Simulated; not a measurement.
Reaction (cleavage of the Si–Si bond): `[SiH3][SiH2][SiH2][GeH2][SiH2][SiH3]` + `C[SiH](O)O` → `C[SiH](O)O[SiH3]` + `[SiH3][SiH2][GeH2][SiH2][SiH3]`

Gas-phase electronic energies from the program, PBE0-D4/def2-TZVP geometries. CCSD(T)/CBS adds triple-zeta CCSD(T) − MP2 to the extrapolated MP2 energy (def2 sets, frozen cores). DFT in def2-TZVPP. B3LYP here is the variant with VWN-RPA as its local correlation; programs differ in this. For Ge outer-core shells are correlated without core-valence functions, which leaves a few kJ/mol of doubt a bond. Scalar relativity is left out up to krypton. Each species was taken in one conformer, which may not be the lowest.

(1) Is it downhill or uphill in electronic energy at CCSD(T)/CBS, and by how much? (Estimate.)

(2) What do these levels give: PBE-D4, ωB97X-V, ωB97M-V, PBE, B3LYP, MP2/CBS(def2)? (Estimate.)

Largest T1 diagnostic among the species: 0.013.

Results:

(1) The program gave: Downhill: ΔE = -93.1 kJ/mol.

(2) The calculation gave: PBE-D4 -67.0, ωB97X-V -92.6, ωB97M-V -95.4, PBE -71.7, B3LYP -101.8, MP2/CBS(def2) -98.3 kJ/mol.

From PBE to PBE0 (25 % exact exchange), in def2-TZVPP and without D4, ΔE moves by −8.3 kJ/mol. The D4 term adds +7.5 kJ/mol with B3LYP and +4.5 kJ/mol with PBE0; it sums over pairs of atoms, weighted by their polarisabilities, and B3LYP, whose exchange is more repulsive, gets the larger term. In def2-TZVPP, CCSD(T) changes the Hartree–Fock value by +37.4 kJ/mol (the triples alone add +5.5 kJ/mol) and MP2 changes it by +32.1 kJ/mol.

Wall times of runs on species here (10 to 20 atoms): PBE0-D4/def2-TZVPP single point (4 runs), 1.9 to 3.8 s each on 2 to 3 threads, plus one NVIDIA H100 GPU for 3 of the runs; PBE0-D4/def2-TZVP vibrational analysis, 1.9 min on 2 threads. The processor was AMD EPYC 7R13 (where recorded). Some hosts and some GPUs were shared with other jobs. The program was a development build.
